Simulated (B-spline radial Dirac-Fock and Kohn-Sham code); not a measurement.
# The L2-M23M23 Auger spectrum of Db²⁹⁺

System: Db²⁹⁺ in the configuration [Xe] 4f14 5d8 (predicted ground configuration).

Input of the calculation (task.json; shells as n, l, electrons):

```json
{"items": [{
  "Z": 105,
  "q": 29,
  "cfg": [[1, 0, 2], [2, 0, 2], [2, 1, 6], [3, 0, 2], [3, 1, 6], [3, 2, 10], [4, 0, 2], [4, 1, 6], [4, 2, 10], [4, 3, 14], [5, 0, 2], [5, 1, 6], [5, 2, 8]],
  "A": 268,
  "rrms": 5.9599,
  "do": ["binding", "quiet", "double"]
}]}
```

Command: `python xray_run.py task.json out`

These are calculated numbers from an atomic code on a B-spline grid; the model is Dirac-Fock energy differences between relaxed states, corrected for Breit and QED terms. The two-hole levels come from diagonalising the Coulomb interaction among the jj configurations; intensities are independent-particle Coulomb rates. Kinetic energies are from the vacuum level. Correlation and solid-state effects are left out. Open outer shells are spectators and are not coupled to the holes.

```tsv
kinetic energy (eV)	J	leading jj holes (weight)	leading LS term (weight)
13887.2	0	M2M2 (1.00)	³P0 (0.66)
15704.7	2	M2M3 (1.00)	¹D2 (0.67)
15718.7	1	M2M3 (1.00)	³P1 (1.00)
17489.3	0	M3M3 (1.00)	¹S0 (0.66)
17518.3	2	M3M3 (1.00)	³P2 (0.67)
```

The intensity is shared as follows: 15704.7 eV 45.8 %, 13887.2 eV 32.1 %, 15718.7 eV 21.3 %, 17489.3 eV 0.4 %, 17518.3 eV 0.4 %.

The strongest line, by its leading LS label ¹D2, lies at 15704.7 eV. The mean weight of the leading component is 1.00 in jj and 0.73 in LS coupling, so jj labels describe these levels better.
